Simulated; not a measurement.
# A barrier at the coupled-cluster level

Start structure (CH8OSSi, singlet), relaxed at PBE0-D4/def2-TZVP:

Si1  (-0.164, -1.404, 1.358)
S2  (1.796, -0.571, 1.513)
H3  (-0.174, -2.832, 1.740)
H4  (-0.949, -0.575, 2.307)
O5  (-0.772, -1.375, -0.164)
H6  (0.560, 1.515, -0.702)
C7  (-0.267, 1.753, -1.371)
H8  (2.373, -1.505, 0.737)
H9  (-0.770, -0.530, -0.620)
H10  (-1.212, 1.724, -0.825)
H11  (-0.290, 1.044, -2.201)
H12  (-0.129, 2.756, -1.774)
(Å)

The step: SiH₄SO ([OH][SiH2][SH]) + CH₄ → CH₆OSi ([CH3][SiH2][OH]) + H₂S; bonds formed: Si1–C7, S2–H6; bonds broken: Si1–S2, H6–C7. Basis: def2-TZVPP and def2-QZVPP; cores frozen in the correlated methods. Extrapolation: Hartree–Fock as exp(−7.88 √X), correlation as X^−2.97. Energies below are by CCSD(T) at an estimated basis limit (MP2 extrapolated from triple and quadruple zeta, plus CCSD(T) − MP2 in triple zeta).

Q: What are the electronic barrier and the energy of the step, from the start structure to the end structure? (To be estimated.)

A: Computed: Barrier 2.924 eV; step energy 0.743 eV (uphill); reverse barrier, their difference, 2.181 eV. Barrier and step energy count from the start structure, the reverse barrier from the end structure.

The saddle point: One imaginary mode of 773i cm⁻¹.
```
  pair  start (Å)  saddle (Å)  end (Å)
Si1–C7       4.17        2.14     1.86
 S2–H6       3.28        1.82     1.34
Si1–S2       2.14        2.52     3.89
 H6–C7       1.09        1.29     4.16
```

Zero-point energy (harmonic, PBE0-D4): ZPE is 2.366 eV at the start and 2.295 eV at the saddle, so the barrier goes from 2.924 to 2.853 eV.

No T1 diagnostic of these runs exceeds 0.012.

Labels in which every atom is bracketed show which atoms are joined, not bond orders.

For scale, one of the runs: CCSD(T)/def2-TZVPP, 258 basis functions, launched by `dft run in.yaml --threads 4 --pin off --events-out ev --progress --plain --max-ram 9574MiB`. Time: 3.4 min of wall clock on 4 CPU threads of an Intel Xeon; the host was shared. Peak host memory: 5.7 GiB.
